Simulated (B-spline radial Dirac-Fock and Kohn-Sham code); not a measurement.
Form factor and incoherent scattering function of No³⁷⁺

System: nobelium as No³⁷⁺, configuration [Kr] 4d10 4f14 5s2 5p3.

Input of the calculation (task.json; shells as n, l, electrons):

```json
{"items": [{
  "Z": 102,
  "q": 37,
  "cfg": [[1, 0, 2], [2, 0, 2], [2, 1, 6], [3, 0, 2], [3, 1, 6], [3, 2, 10], [4, 0, 2], [4, 1, 6], [4, 2, 10], [4, 3, 14], [5, 0, 2], [5, 1, 3]],
  "A": 259,
  "rrms": 5.8989,
  "do": ["scatter"],
  "s": [0.0, 0.03, 0.04, 0.05, 0.06, 0.08, 0.1, 0.13, 0.17, 0.21, 0.27, 0.34, 0.43, 0.54, 0.69, 0.87, 1.1, 1.4, 1.78, 2.25, 2.86, 3.62, 4.59],
  "pz": [0, 0.1, 0.2, 0.3, 0.4, 0.5, 0.6, 0.8, 1.0, 1.2, 1.4, 1.6, 1.8, 2.0, 2.5, 3.0, 4.0, 5.0, 7.0, 10.0, 15.0, 20.0, 30.0, 40.0, 60.0, 100.0],
  "hv_scatter": [2000, 5000, 8047.8, 10000, 20000, 50000, 100000, 1000000]
}]}
```

Run with: `python xray_run.py task.json out`

Method: Dirac-Fock orbitals of the configuration average with a finite nucleus. Computed with a radial finite-basis atomic code. f₀ is the Fourier transform of the spherical electron density, S the Waller-Hartree incoherent function, and s = sin θ/λ.

```
s (Å⁻¹)      f₀       S
      0  65.000   0.000
   0.03  64.967   0.028
   0.04  64.941   0.051
   0.05  64.908   0.079
   0.06  64.867   0.114
   0.08  64.764   0.201
    0.1  64.632   0.313
   0.13  64.380   0.526
   0.17  63.946   0.888
   0.21  63.404   1.334
   0.27  62.400   2.142
   0.34  60.965   3.260
   0.43  58.762   4.898
   0.54  55.648   7.075
   0.69  50.953  10.131
   0.87  45.140  13.690
    1.1  38.167  17.891
    1.4  30.580  22.715
   1.78  23.585  27.898
   2.25  18.157  33.372
   2.86  14.395  39.495
   3.62  11.671  45.352
   4.59   8.823  50.194
```

f₀ starts at the number of electrons, 65, and has fallen to half at s ≈ 1.32 Å⁻¹. The sum of ⟨r²⟩ over the electrons is 5.022 bohr².
